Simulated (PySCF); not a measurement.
Static polarisabilities and like-pair C6 coefficients by linear response at wB97X-D/def2-SVPD (PySCF, frozen core in the response, non-relativistic, gas phase), PBE0-D3(BJ)/def2-SVP geometries, one conformer each; atomic units unless stated.

```csv
species,electrons,α
`C#CC#C[C@@H](C=C)CC`,64,116.5
`BCC=C`,30,53.7
`c1c(C)cccc1C=C`,64,110.8
`C[C@]1([C@H]2C[C@H]3[C@@H]1[C@@H]23)C#C`,64,94.3
```

Question: Estimate each like-pair C6, largest first.

Answer: 
```
                                  species    C6  ω̄ = 4·C6/(3α²) (eV)
                    `C#CC#C[C@@H](C=C)CC`  4727                  12.6
                         `c1c(C)cccc1C=C`  4303                  12.7
`C[C@]1([C@H]2C[C@H]3[C@@H]1[C@@H]23)C#C`  3749                  15.3
                                  `BCC=C`  1104                  13.9
```

The order is that of α. London's effective excitation energy ω̄ runs from 12.6 to 15.3 eV here.

Timing: 4 timed runs behind this (TDDFT wB97X-D/def2-SVPD; inputs of 11 to 19 atoms) took 10 s to 1.7 min of wall time each, on one thread of Arm Neoverse V1 (where recorded). Some hosts were shared with other jobs, which can slow a run.
